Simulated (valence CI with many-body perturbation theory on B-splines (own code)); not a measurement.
# Level structure of Md⁵²⁺

Computed by valence CI with perturbative core correlation (CI+MBPT): three valence electrons over a frozen Dirac-Fock core [Kr] 4d10, radial functions for each j: 8 s, 8 p, 9 d, 9 f, 6 g, 3 h, 2 i, with the one-electron correlation potential Σ1, the two-electron term Σ2, the three-electron term Σ3, Breit, model QED; selected CI, second order for the rest, scaled by the run's own slope (own B-spline code, finite nucleus).

No measured spectrum was set against this ion. As an estimate, large intervals hold to a few tenths of a per cent, small ones and those within an open d or f shell to about a per cent. Core correlation moves these levels by up to 8400 cm⁻¹, and in measured spectra 5 to 20 % of such shifts remained as error; rates that hang on mixing are uncertain with them. Only levels of the ground parity were solved; by the run's estimate the other parity begins above the list, which can be wrong where configurations are misplaced.

Levels 1 to 41 of 41, with energies above the lowest level, (4f5/2^3) J=9/2. "Leading %" is the weight of the configuration and term that name the level; weights of strongly mixed levels are sums over their largest components and can fall short. In the jj column 3d3/2^4 stands for four electrons in 3d with j = 3/2. Lifetimes count E1, E2, E3, M1 and M2 decay at the calculated energies, and are blank where another channel may lead or the interval is too uncertain; long ones can be off by a factor of two.

```tsv
No.	Configuration	Term	J	E (cm⁻¹)	Leading %	Second component	Lifetime	g	Leading jj
1	4f3	4I°	9/2	0	58	34 % 4f3 2H°		0.813	4f5/2^3 (98 %)
2	4f3	2D°	3/2	68310	44	33 % 4f3 4F°		0.801	4f5/2^3 (98 %)
3	4f3	4G°	5/2	112580	41	37 % 4f3 2F°	19.8 ms	0.803	4f5/2^3 (97 %)
4	4f3	4I°	11/2	185750	86	13 % 4f3 2H°	5.34 μs	0.975	4f5/2^2 4f7/2 (99 %)
5	4f3	2G°	9/2	221210	35	30 % 4f3 4I°	8.69 μs	0.990	4f5/2^2 4f7/2 (98 %)
6	4f3	2K°	13/2	245560	56	32 % 4f3 4I°	329 μs	0.998	4f5/2^2 4f7/2 (95 %)
7	4f3	4F°	5/2	247360	64	21 % 4f3 2D°	9.84 μs	0.994	4f5/2^2 4f7/2 (99 %)
8	4f3	4S°	3/2	249900	36	32 % 4f3 4F°	10.5 μs	1.260	4f5/2^2 4f7/2 (99 %)
9	4f3	2G°	7/2	250800	54	23 % 4f3 4F°	33.4 μs	0.986	4f5/2^2 4f7/2 (99 %)
10	4f3	2L°	15/2	277580	47	41 % 4f3 2K°	3.82 ms	1.015	4f5/2^2 4f7/2 (96 %)
11	4f3	4G°	7/2	282040	58	20 % 4f3 4F°	8.11 μs	1.061	4f5/2^2 4f7/2 (97 %)
12	4f3	4D°	1/2	302200	64	36 % 4f3 2P°	11.3 μs	0.229	4f5/2^2 4f7/2 (99 %)
13	4f3	4D°	5/2	302350	38	31 % 4f3 2D°	8.33 μs	1.085	4f5/2^2 4f7/2 (98 %)
14	4f3	4D°	3/2	303270	43	36 % 4f3 2D°	23.2 μs	1.040	4f5/2^2 4f7/2 (97 %)
15	4f3	2I°	11/2	305170	44	42 % 4f3 2H°	136 μs	1.034	4f5/2^2 4f7/2 (98 %)
16	4f3	2H°	9/2	329700	38	27 % 4f3 2G°	174 μs	1.063	4f5/2^2 4f7/2 (90 %)
17	4f3	4I°	13/2	399910	67	30 % 4f3 2K°	3.34 μs	1.047	4f5/2 4f7/2^2 (96 %)
18	4f3	4D°	7/2	429180	40	27 % 4f3 2F°	15.7 μs	1.214	4f5/2^2 4f7/2 (70 %)
19	4f3	2H°	9/2	435150	41	33 % 4f3 4F°	3.96 μs	1.069	4f5/2 4f7/2^2 (98 %)
20	4f3	4I°	15/2	443800	50	41 % 4f3 2L°		1.073	4f5/2 4f7/2^2 (90 %)
21	4f3	2H°	11/2	445960	67	17 % 4f3 4G°	6.94 μs	1.091	4f5/2 4f7/2^2 (96 %)
22	4f3	2G°	7/2	449180	40	38 % 4f3 4F°	5.10 μs	1.081	4f5/2 4f7/2^2 (88 %)
23	4f3	4S°	3/2	457250	40	30 % 4f3 2D°		1.283	4f5/2 4f7/2^2 (98 %)
24	4f3	2D°	5/2	477860	68	22 % 4f3 4F°	6.76 μs	1.168	4f5/2 4f7/2^2 (98 %)
25	4f3	4G°	9/2	480370	46	34 % 4f3 2H°	4.72 μs	1.097	4f5/2 4f7/2^2 (95 %)
26	4f3	2P°	1/2	495510	64	36 % 4f3 4D°	7.01 μs	0.417	4f5/2 4f7/2^2 (99 %)
27	4f3	2I°	11/2	496150	37	35 % 4f3 4G°	8.18 μs	1.084	4f5/2 4f7/2^2 (98 %)
28	4f3	2I°	13/2	502080	85	14 % 4f3 2K°	12.0 μs	1.048	4f5/2 4f7/2^2 (99 %)
29	4f3	2L°	17/2	510230	100		13.1 μs	1.051	4f5/2 4f7/2^2 (100 %)
30	4f3	2D°	3/2	515320	46	40 % 4f3 4D°	3.75 μs	0.999	4f5/2 4f7/2^2 (98 %)
31	4f3	2F°	5/2	527910	48	30 % 4f3 4D°	3.03 μs	0.974	4f5/2 4f7/2^2 (99 %)
32	4f3	2F°	7/2	550120	36	31 % 4f3 4D°	6.30 μs	1.154	4f5/2 4f7/2^2 (82 %)
33	4f3	2G°	9/2	569470	75	19 % 4f3 2H°		1.071	4f5/2 4f7/2^2 (91 %)
34	4f3	2F°	7/2	592290	49	40 % 4f3 2G°	8.91 μs	1.052	4f5/2 4f7/2^2 (93 %)
35	4f3	2K°	15/2	629790	50	38 % 4f3 4I°	3.27 μs	1.095	4f7/2^3 (94 %)
36	4f3	2G°	9/2	660830	50	25 % 4f3 4F°	3.19 μs	1.114	4f7/2^3 (95 %)
37	4f3	2F°	5/2	664470	50	38 % 4f3 2D°		1.017	4f5/2 4f7/2^2 (74 %)
38	4f3	2H°	11/2	684530	51	33 % 4f3 4G°	3.12 μs	1.119	4f7/2^3 (96 %)
39	4f3	2D°	3/2	687650	44	38 % 4f3 2P°	3.02 μs	1.102	4f7/2^3 (99 %)
40	4f3	2F°	5/2	775770	63	26 % 4f3 2D°	3.17 μs	0.987	4f7/2^3 (73 %)
41	4f3	2F°	7/2	804880	63	21 % 4f3 2G°	2.20 μs	1.110	4f7/2^3 (92 %)
```

The ionisation energy to 4f2 3H_4 of the next ion comes out as 2921.7 eV (NIST: 2860 ± 150 eV (theoretical)). All 41 levels together are meant to be complete up to 837070 cm⁻¹.

Run time: the run behind this took 76 s of wall time on one thread of Intel Xeon at 2.3 GHz. The host was shared with other jobs.
